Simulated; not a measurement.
An input meant for Sc2B2 (charge 0, singlet).

```yaml
crystal:
  periodic: [false, false, false]
  atoms:
    - {symbol: Sc, position_ang: [-0.364635, 1.495071, 0.369466]}
    - {symbol: Sc, position_ang: [0.702257, -0.934036, 1.067464]}
    - {symbol: B, position_ang: [0.525462, -0.048629, -0.972100]}
    - {symbol: B, position_ang: [-0.863093, -0.512396, -0.464830]}
basis:
  gaussian: {orbitals: def2-mTZVP}
magnetization: {spin_polarized: true, initial_magnetization: 6}
hamiltonian: {xc: {name: BLYP}}
scf: {lower_state_search: off}
output: {forces: true}
```

```sh
$ dft run in.yaml --threads 2 --pin off --events-out ev --progress --plain --max-ram 4352MiB
```

Shortened log:

```
Functional definition: BLYP
1192 factors; their error is unknown
mean field evaluation 1: about -42728.1382 eV, gradient 4.8e1 eV
mean field evaluation 2: about -42593.7437 eV, gradient 1.1e2 eV
mean field evaluation 4: about -42706.5197 eV, gradient 8.4e1 eV
mean field evaluation 8: about -42736.8258 eV, gradient 3.2e1 eV
mean field evaluation 16: about -42744.4824 eV, gradient 9.6e-2 eV
mean field -42744.48252590 eV, -1570.8307595758 hartree, gradient 5.5e-6 eV, S^2 12.007317; 0 other end points of the search recorded, 0 dependent functions left out
reference -42744.48279488 eV, -1570.8307694607 hartree; 29, 23 occupied and 75, 81 virtual orbitals, 1192 factors
Total energy: -42744.48279488 eV, -1570.8307694607 hartree
Atom 0 at    -0.364635     1.495071     0.369466 Å, force    -0.249194     1.558109     0.742196 eV/Å
Atom 1 at     0.702257    -0.934036     1.067464 Å, force     0.345347    -0.417515     0.563912 eV/Å
Atom 2 at     0.525462    -0.048629    -0.972100 Å, force     2.715831     0.353286    -1.662924 eV/Å
Atom 3 at    -0.863093    -0.512396    -0.464830 Å, force    -2.811984    -1.493880     0.356816 eV/Å
Dipole moment:     0.104519     0.385350     0.638496 e Å
Checks for a lower state left out: stability, starts, cluster_reference, orbital_swaps, neighbouring_geometries, increment
```

**Question.** What is wrong with this run?

**Answer.** The spin is set far too high (6 unpaired electrons typed, 0 in the singlet as meant). Self-consistency was reached. The result belongs to that input, not to the species as meant.

Run time: the calculation behind this (4 atoms in its input) needed 4.7 s (wall time) on 2 threads of Arm Neoverse V2. The host was shared, and the program was a development build.
